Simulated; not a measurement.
Cost and result up the ladder for (EtBe-mu-H)2 (C4H12Be2) (18 atoms). Charge 0, multiplicity 1. Geometry: PBE-D4/def2-SVP.

```xyz
18

Be    0.7006   -0.9491    0.2657
Be   -1.1560   -0.1505    0.3223
C     2.2701   -1.5937    0.2054
C     3.3122   -0.6447   -0.4295
C    -2.7043    0.5455    0.3547
C    -2.7686    1.9571   -0.2719
H    -0.4411   -0.9766   -0.6866
H    -0.0106   -0.1140    1.2699
H     2.6058   -1.8652    1.2333
H     2.2623   -2.5544   -0.3600
H     3.3989    0.3127    0.1277
H     4.3316   -1.0875   -0.4575
H     3.0532   -0.3818   -1.4776
H    -3.0734    0.5976    1.4054
H    -3.4270   -0.1189   -0.1736
H    -2.1033    2.6768    0.2517
H    -3.7914    2.3920   -0.2405
H    -2.4591    1.9546   -1.3391
```

The program on 4 threads of AMD EPYC 9R45 on a shared host. Times are rough, and most runs start from the orbitals of an earlier one. PBE0-D4/def2-TZVP serves as the yardstick here, not as an exact answer. Differences are given only for rows in sets of like size (and for xTB, whose basis is part of the method), since another set adds its own error. Binding counts from free atoms at the same level (Be singlet, C triplet, H doublet; other spins of the atoms weren't run), without zero-point energy or a counterpoise term.

Correlated methods freeze 4 core orbitals. The rows differ in basis, and correlated rows in double-zeta sets carry the largest basis error. Another isomer (singlet) lies 1.01 eV lower at PBE0-D4/def2-TZVP; other spin states weren't run for this one.

Correlated methods converge slowly with the basis, most of all in double-zeta sets.

| level | functions | wall time | binding energy per atom (eV) | difference from PBE0-D4/def2-TZVP (eV) |
| --- | --- | --- | --- | --- |
| PBE-D4/def2-SVP | 134 | 0.55 s | 3.74 | – |
| PBE0-D4/def2-SVP | 134 | 0.65 s | 3.72 | – |
| PBE0-D4/def2-TZVP | 234 | 1.1 s | 3.69 | 0.00 |
| PBE-D4/def2-TZVP (with forces) | 234 | 1.1 s | 3.72 | 0.03 |
| BHLYP-D4/def2-TZVP | 234 | 1.2 s | 3.62 | -0.07 |
| r2SCAN-D4/def2-TZVP | 234 | 1.4 s | 3.69 | 0.00 |
| MP2/def2-TZVP | 234 | 1.9 s | 3.54 | -0.15 |
| B97M-V/def2-TZVP | 234 | 3.3 s | 3.67 | -0.02 |
| CCSD(T)/def2-SVP | 134 | 6 s | 3.47 | – |
